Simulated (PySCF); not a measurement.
Constitutional and geometric isomers with formula CH8Si3. Isolated molecules, 0 K electronic values unless said otherwise. One relaxed conformer stands for each flexible species; it need not be the lowest. Strings in code marks are SMILES.

Quantity: vertical ionisation energy (energy after one electron is removed minus that of the parent at the parent's geometry), in eV.

Level 1: ωB97X-D3(BJ)/def2-TZVP // PBE0-D3(BJ)/def2-TZVP (PySCF)
Level 2: minus the HOMO energy of HF/STO-3G // PBE0-D3(BJ)/def2-TZVP (PySCF)
Level 3: minus the HOMO energy of SVWN5/6-31G* // PBE0-D3(BJ)/def2-TZVP (PySCF)
Level 4: HF/6-31G* // PBE0-D3(BJ)/def2-TZVP (PySCF)

| species | level 1 | level 2 | level 3 | level 4 |
|---|---|---|---|---|
| `C=[SiH][SiH2][SiH3]` (C–Si–Si–Si torsion 111°) | 8.37 | 5.44 | 5.56 | 6.89 |
| `[SiH3][Si@@H]1C[SiH2]1` | 8.62 | 6.04 | [?] | 7.69 |
| `C[SiH2][SiH]=[SiH2]` (C–Si–Si–Si torsion 105°) | 7.68 | 3.49 | [?] | [?] |

Problem. What belongs in the gaps?

Solution. 
- `[SiH3][Si@@H]1C[SiH2]1`, level 3: 5.64
- `C[SiH2][SiH]=[SiH2]` (C–Si–Si–Si torsion 105°), level 3: 5.11
- `C[SiH2][SiH]=[SiH2]` (C–Si–Si–Si torsion 105°), level 4: 6.58
